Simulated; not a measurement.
Species: Am4+. Configuration: [Rn] 5f4 7p1 (not the ground configuration).

All-electron calculation, scalar-relativistic Kohn-Sham, r2SCAN, spin-polarised, spherical densities, finite nucleus; open shells are filled with parallel spins first (spin-orbit coupling, left out, can overturn this in heavy ions); meta-GGA in the generalised Kohn-Sham scheme; Fermi nuclear charge, rms radius 5.9048 fm. Program: a radial shooting solver on a logarithmic mesh with Libxc functionals.

Energy parts (eV):
| part | energy |
|---|---|
| total | -826304.03 |
| kinetic | 984002.84 |
| electron-nucleus | -2098049.12 |
| Hartree | 301308.38 |
| exchange-correlation | -13566.13 |

Orbitals (lengths in bohr, moments of r in powers of bohr; r(max) is where P^2 peaks):
| orbital | occ. | eigenvalue (eV) | <1/r> | r(max) |
|---|---|---|---|---|
| 1s up | 1 | -125592.5 | 130.0 | 0.007661 |
| 1s down | 1 | -125592.5 | 130.0 | 0.007661 |
| 2s up | 1 | -23857.68 | 30.69 | 0.04594 |
| 2s down | 1 | -23857.68 | 30.69 | 0.04594 |
| 2p up | 3 | -19610.78 | 25.17 | 0.03961 |
| 2p down | 3 | -19610.77 | 25.17 | 0.03961 |
| 3s up | 1 | -6143.211 | 11.29 | 0.1302 |
| 3s down | 1 | -6142.457 | 11.29 | 0.1302 |
| 3p up | 3 | -4969.355 | 9.747 | 0.1338 |
| 3p down | 3 | -4968.564 | 9.747 | 0.1338 |
| 3d up | 5 | -3995.574 | 8.997 | 0.1097 |
| 3d down | 5 | -3994.971 | 8.998 | 0.1097 |
| 4s up | 1 | -1643.890 | 4.933 | 0.2896 |
| 4s down | 1 | -1643.528 | 4.931 | 0.2896 |
| 4p up | 3 | -1259.512 | 4.311 | 0.3107 |
| 4p down | 3 | -1259.274 | 4.310 | 0.3108 |
| 4d up | 5 | -887.3638 | 3.891 | 0.3136 |
| 4d down | 5 | -887.0650 | 3.890 | 0.3136 |
| 4f up | 7 | -500.2042 | 3.548 | 0.2713 |
| 4f down | 7 | -499.5686 | 3.548 | 0.2714 |
| 5s up | 1 | -413.5390 | 2.237 | 0.5982 |
| 5s down | 1 | -411.3323 | 2.246 | 0.5969 |
| 5p up | 3 | -293.2044 | 1.929 | 0.6647 |
| 5p down | 3 | -290.1611 | 1.938 | 0.6630 |
| 5d up | 5 | -168.8658 | 1.621 | 0.7447 |
| 5d down | 5 | -165.1440 | 1.628 | 0.7425 |
| 5f up | 4 | -53.8918 | 1.145 | 0.9228 |
| 5f down | 0 | -50.1090 | 1.137 | 0.9213 |
| 6s up | 1 | -101.6678 | 0.9987 | 1.243 |
| 6s down | 1 | -98.7365 | 0.9827 | 1.250 |
| 6p up | 3 | -69.5459 | 0.8216 | 1.456 |
| 6p down | 3 | -67.5763 | 0.8070 | 1.469 |
| 7p up | 1 | -27.0227 | 0.3667 | 3.268 |

The highest occupied level is 7p up at -27.023 eV. The configuration is held as typed, so some empty levels lie below it. The electron density at the nucleus is 8.749e+06 e/bohr^3 (large components only). Spin moment in Bohr magnetons: 5.

The run behind this took 0.48 s of wall time on one thread (processor not recorded).
